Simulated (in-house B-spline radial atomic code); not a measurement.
Configurations of Es²⁺, with energies counted from [Rn] (5f5/2)6 (5f7/2)5. Level of theory: Dirac-Hartree-Fock, average of each configuration as written, Fermi nucleus of rms radius 5.85048 fm; calculated with an all-electron radial atomic-structure program (B-spline basis). Energies include first-order Breit, QED and recoil terms.

Occupations are held fixed; configurations that lie above the ionisation limit could autoionise.

```
                                                 configuration  E - E(ref) (eV)  highest orbital  its <r> (bohr)
                                        [Rn] (5f5/2)4 (5f7/2)7           3.6465            5f7/2           1.143
[Xe] 4f14 (5d3/2)4 (5d5/2)5 (5f5/2)4 (5f7/2)7 6s2 6p6 (9d3/2)1           154.57            9d3/2           15.77
[Xe] (4f5/2)5 (4f7/2)8 5d10 (5f5/2)6 (5f7/2)5 6s2 6p6 (8p3/2)1           576.75            8p3/2           7.976
[Xe] (4f5/2)5 (4f7/2)8 5d10 (5f5/2)6 (5f7/2)5 6s2 6p6 (9d3/2)1           580.58            9d3/2           15.74
```

Task: Order these further configurations by energy, lowest first.
A. [Rn] (5f5/2)3 (5f7/2)8
B. [Rn] (5f5/2)3 (5f7/2)7 (6g9/2)1
C. [Xe] 4f14 5d10 (5f5/2)5 (5f7/2)7 6s2 (6p1/2)1 (6p3/2)4
D. [Xe] 4f14 5d10 (5f5/2)4 (5f7/2)7 6s2 (6p1/2)2 (6p3/2)3 7s1
E. [Rn] (5f5/2)5 (5f7/2)5 (10p3/2)1

Result: A (4.5446 eV), E (20.547 eV), B (23.577 eV), D (24.967 eV), C (36.349 eV).

Run times: 10 timed runs behind this needed 2 to 4.1 s of wall time each (median 2.2 s), on one thread (processor not recorded).
